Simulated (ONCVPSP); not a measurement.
# Before and after: ONCV potential for thorium (Th)

| Quantity | Value |
| --- | --- |
| Element | Th (Z = 90) |
| Generator | ONCVPSP 4.0.1 |
| Type | optimised norm-conserving Vanderbilt (ONCV) |
| Functional | LDA (Perdew-Wang 92) |
| Relativity | fully relativistic |
| Frozen core | [Xe] 4f14 5d10 |
| Valence charge | 12 |
| Reference configuration | 6s2 6p6 6d2 7s2 |
| Partial waves | 6s+7s: rc 2.80 bohr, ncon 3, nbas 8, qcut 4 1/bohr, 3 projectors, debl 1.7 Ha; 6p: rc 2.20 bohr, ncon 4, nbas 8, qcut 4.2 1/bohr, 2 projectors, debl 2 Ha; 6d: rc 2.60 bohr, ncon 3, nbas 7, qcut 4.1 1/bohr, 2 projectors, debl 2.4 Ha; f scattering state at 0.07 Ha: rc 2.75 bohr, ncon 3, nbas 7, qcut 3.6 1/bohr, 2 projectors, debl 3.5 Ha |
| Local potential | polynomial inside 2.00 bohr (lpopt 3, dvloc0 0 Ha) |
| Core correction | Teter function, fcfact 1.75, rcfact 1.5 |

Open shells are filled in proportion to 2j + 1.

In the f channel the program set the typed energies aside and used -0.131, 3.369 Ha (j = l + 1/2; the other j can differ).

Change: core correction Teter function, fcfact 1.75, rcfact 1.72.

Cutoffs: the cutoffs (Ha) at which the residual kinetic energy of the hardest occupied pseudo-wave falls to 1 and 0.1 mHa per electron; they do not see the model core or the augmentation charge, which bear on the density cutoff. Errors are all-electron minus pseudo energies relative to the spin-unpolarised reference configuration.

Task: Predict the effect on cutoff, ghosts and configuration errors.

Result: The potential gets neither clearly harder nor softer (9.4 Ha and 37 Ha → 9.4 Ha and 37 Ha); both files keep a bound ghost (f); of the 4 tests that both files solve, the error grows in 4 and shrinks in 0 by more than 15 % and 0.3 meV (median size 7.5 → 13.9 meV). A model core, the more so a compact one, raises the density cutoff, which this test does not measure.

```csv
quantity,base,changed
"cutoff, loose",9.4 Ha,9.4 Ha
"cutoff, tight",37 Ha,37 Ha
bound ghosts,"f7/2, f5/2","f7/2, f5/2"
GHOST(+) flags under 300 eV,s at 114.2 eV,s at 114.2 eV
"error for 6s2 6p6 6d2 7s1, meV [ΔE 7.09 eV]",-2.4,-2.9
"error for 6s2 6p6 6d2 7s0, meV [ΔE 19.55 eV]",-15,-19
"error for 6s2 6p6 6d1 7s0, meV [ΔE 38.53 eV]",-7.5,-26
"error for 6s2 6p6 6d3 7s1, meV [ΔE 1.46 eV]",-7.5,-9.1
s: phases at 2.83 bohr within 0.05 rad from the reference energy up to (Ha; the scan ends near 5),3.3,3.3
p3/2: phases at 2.23 bohr within 0.05 rad from the reference energy up to (Ha; the scan ends near 5),2.6,2.6
p1/2: phases at 2.23 bohr within 0.05 rad from the reference energy up to (Ha; the scan ends near 5),to the end of the scan,to the end of the scan
d5/2: phases at 2.64 bohr within 0.05 rad from the reference energy up to (Ha; the scan ends near 5),4.9,4.9
d3/2: phases at 2.64 bohr within 0.05 rad from the reference energy up to (Ha; the scan ends near 5),to the end of the scan,to the end of the scan
f7/2: phases at 2.78 bohr within 0.05 rad from the reference energy up to (Ha; the scan ends near 5),-0.1,-0.1
f5/2: phases at 2.78 bohr within 0.05 rad from the reference energy up to (Ha; the scan ends near 5),-0.1,-0.1
"rms error of d²Exc/dni dnj with the model core, mHa",4.14,3.34
```

Base: The cutoffs count occupied waves only; projector 2 of the f channel, the hardest unoccupied one, needs 94 Ha at the loose tolerance. Changed file: The cutoffs count occupied waves only; projector 2 of the f channel, the hardest unoccupied one, needs 94 Ha at the loose tolerance. A true bound ghost makes a file unfit for plane-wave use even where its test errors are small: the radial tests pick states by their node count and pass the ghost by.

Cost: two timed runs behind this took 10 s of wall time each, on one thread (processor not recorded).
